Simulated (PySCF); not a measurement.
Molecule: SMILES CO[SiH]1CC1, C3H8OSi.

Bonds (- single, = double, # triple, : aromatic): C1-O2 1.401 Å, O2-Si3 1.658 Å, Si3-C4 1.835 Å, C4-C5 1.562 Å, C5-Si3 1.847 Å. C1 carries H6, H7, H8; Si3 carries H9; C4 carries H10, H11; C5 carries H12, H13. H10, H13 are cis to O2 on the ring; H11, H12 are trans to O2 on the ring.

Spin–spin couplings on one PBE0-D3(BJ)/def2-SVP geometry, PySCF 2.14, gas phase, non-relativistic, equivalent pairs averaged (spin–dipole term only in couplings to heteroatoms); isotopes $^{29}$Si, $^{1}$H, $^{13}$C, $^{17}$O; basis pcJ-1.

Question: How do the couplings (Hz) change with the functional? Times are CPU seconds on shared hosts with different chips, so compare them loosely.

Answer: 
```tsv
functional	functions	$^{1}J$(Si3,H9)	$^{1}J$(C4,H11)	$^{1}J$(C4,H10)	$^{1}J$(C1,H6)	$^{1}J$(Si3,C4)	$^{1}J$(C4,C5)	$^{1}J$(O2,Si3)	core-s
HF	219	-338.3	188.8	188.8	179.8	-80.8	32.0	-2.2	21
LDA	219	-259.4	125.6	125.4	111.2	-12.4	-1.6	-51.2	19
PBE	219	-276.0	146.8	146.7	134.1	-22.4	3.8	-49.9	26
KT2	219	-311.3	157.1	157.1	141.9	-17.2	-3.5	-50.7	26
PBE0	219	-285.3	150.9	150.7	139.2	-31.8	7.8	-37.6	36
B97-2	219	-291.3	144.2	144.1	133.7	-39.0	8.1	-33.5	40
BHandHLYP	219	-318.0	169.6	169.6	159.1	-45.4	15.4	-27.1	30
CAM-B3LYP	219	-302.3	156.3	156.4	145.0	-33.3	9.2	-35.1	42
```

Hardware for the timed runs behind this: one thread of Arm Neoverse V1 or Arm Neoverse V2. The machines were shared with other jobs.
